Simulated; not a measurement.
`[CH3][Al]([CH3])[OH]` + `[CH3][SnH]([OH])[OH]` → `C[O][SnH]([CH3])[OH]` + `[CH3][AlH][OH]`  (substitution at a C–Al bond)

Program: an electronic-structure code. Geometries: PBE0-D4/def2-TZVP. ΔE: electronic, gas phase. CCSD(T)/CBS is the MP2 limit (def2-TZVPP, def2-QZVPP) plus CCSD(T) − MP2 in def2-TZVPP, frozen cores. DFT in def2-TZVPP. def2 core potentials past Kr. For Sn outer-core shells are correlated without core-valence functions, which leaves a few kJ/mol of doubt a bond. Each species was taken in one conformer, which may not be the lowest.

Is it downhill or uphill in electronic energy at CCSD(T)/CBS, and by how much? (Estimate.)

Computed: Uphill: ΔE = +25.8 kcal/mol.

What do these levels give: ωB97X-V, ωB97M-V, B2PLYP, r2SCAN, HF/def2-TZVPP, MP2/def2-TZVPP? (An estimate is asked.)

The program gave: ωB97X-V 23.9, ωB97M-V 25.6, B2PLYP 25.0, r2SCAN 26.0, HF/def2-TZVPP 21.6, MP2/def2-TZVPP 26.6 kcal/mol.

Largest T1 diagnostic among the species: 0.013.

In def2-TZVPP, CCSD(T) changes the Hartree–Fock value by +3.5 kcal/mol (the triples alone add +0.2 kcal/mol) and MP2 changes it by +5.1 kcal/mol.

Wall times of runs on species here: PBE0-D4/def2-TZVP vibrational analysis (3 runs), 98 s to 4.7 min each. They ran on 2 to 4 threads (processor not recorded). Development build of the program.
